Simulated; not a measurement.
Species: Dy II. Configuration: [Xe] 4f10 6s1.

All-electron calculation, scalar-relativistic Kohn-Sham, r2SCAN, spin-unpolarised, spherical densities, finite nucleus; meta-GGA in the generalised Kohn-Sham scheme; Fermi nuclear charge, rms radius 5.2218 fm. Program: a radial shooting solver on a logarithmic mesh with Libxc functionals.

Energy parts (eV):
part                      energy
total                 -330813.59
kinetic                356860.50
electron-nucleus      -809114.10
Hartree                128604.35
exchange-correlation    -7164.34

Orbitals (lengths in bohr, moments of r in powers of bohr; <r^-3> diverges for s and p1/2):
orbital,occ.,eigenvalue (eV),<r>,<r^-3>,<r^4>
1s,2,-53736.28,0.02112,-,9.930e-07
2s,2,-8976.286,0.08975,-,0.0001560
2p,6,-7962.127,0.07946,12810,0.0001177
3s,2,-2011.435,0.2342,-,0.005932
3p,6,-1698.491,0.2332,2734,0.006253
3d,10,-1295.930,0.2121,364.5,0.004964
4s,2,-407.3481,0.5302,-,0.1462
4p,6,-303.8386,0.5617,607.0,0.1927
4d,10,-162.2791,0.6101,68.00,0.3059
5s,2,-56.9029,1.305,-,5.496
5p,6,-32.7789,1.538,76.15,11.43
4f,10,-9.3783,0.8720,8.982,3.951
6s,1,-8.7126,3.807,-,394.6
5d,0,-6.6039,2.765,2.864,168.3
6p,0,-5.1871,4.601,6.536,810.7

The highest occupied level is 6s at -8.713 eV. The electron density at the nucleus is 7.773e+05 e/bohr^3 (large components only).

Run time: the run behind this took 0.12 s (wall time) on one thread (processor not recorded).
